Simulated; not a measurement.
Values are calculated unless marked as measured or tabulated.
Correlation energies from several functionals, in hartree. Species: C4+ [He]; No9+ [Rn] 5f7; Be2+ [He]; In2+ [Kr] 4d10 5s1; Po4+ [Hg]. Code: a radial shooting solver on a logarithmic mesh with Libxc functionals. Model: non-relativistic Kohn-Sham, r2SCAN, spin-polarised, spherical densities, point nucleus; meta-GGA in the generalised Kohn-Sham scheme. Every spin shell is full or empty, so the densities are truly spherical. Functionals are evaluated on that one density, not self-consistently.

functional,C4+,No9+,Be2+,In2+,Po4+
PW92,-0.17292,-10.361,-0.15029,-4.5666,-8.5828
VWN5,-0.17385,-10.401,-0.15108,-4.5870,-8.6175
Wigner,-0.10709,-5.0168,-0.10426,-2.5103,-4.3599
Chachiyo,-0.16991,-10.254,-0.14705,-4.5067,-8.4932
PBE,-0.047026,-6.1387,-0.045797,-2.5426,-5.0439
PBEsol,-0.060418,-6.8448,-0.058389,-2.8743,-5.6401
LYP,-0.050139,-5.2405,-0.049151,-2.4149,-4.4366
P86,-0.058419,-6.8903,-0.048351,-2.8756,-5.6655
OP (B88),-0.071678,-5.1787,-0.065918,-2.3508,-4.3590
revTPSS,-0.050242,-6.1756,-0.049295,-2.5716,-5.0811
SCAN,-0.042877,-6.1811,-0.041543,-2.5290,-5.0632
r2SCAN,-0.042877,-6.1894,-0.041543,-2.5425,-5.0788
B95,-0.063995,-7.7834,-0.055849,-3.0997,-6.3013
Tao-Mo,-0.032622,-6.0274,-0.031754,-2.4564,-4.9360

Time and hardware: 5 timed runs behind this took 0.12 to 0.42 s of wall time each (median 0.32 s), on one thread (processor not recorded).
